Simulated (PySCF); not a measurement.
The same groups moved round the core (azulene hydroxy+boryl). Gas-phase values, no solvent. One relaxed conformer stands for each flexible species; it need not be the lowest. Strings in code marks are SMILES.

Method: PBE-D3(BJ)/def2-TZVP // PBE0-D3(BJ)/def2-SVP (PySCF). All candidates: neutral, multiplicity 1. Delta-SCF ions had no search for a lower state. Excitations are Tamm–Dancoff values on a coarser integration grid. The basis has no diffuse functions, so Rydberg states are missing or too high.

The HOMO–LUMO gap comes out as 1.32 eV. The T1 excitation (TDA) comes out as 1.17 eV and the vertical ionisation energy (Delta-SCF) is 7.18 eV.

Identify which member has these values.
(A) `Bc1cc(O)ccc2cccc1-2`
(B) `Bc1ccc(O)cc2cccc1-2`
(C) `Bc1c(O)cc2cccccc1-2`
(D) `Bc1ccc2ccc(O)ccc1-2`

B, `Bc1ccc(O)cc2cccc1-2`. The others give `Bc1ccc2ccc(O)ccc1-2`: 2.50 eV, 2.28 eV, 7.65 eV; `Bc1c(O)cc2cccccc1-2`: 2.50 eV, 2.22 eV, 7.76 eV; `Bc1cc(O)ccc2cccc1-2`: 1.52 eV, 1.38 eV, 7.37 eV
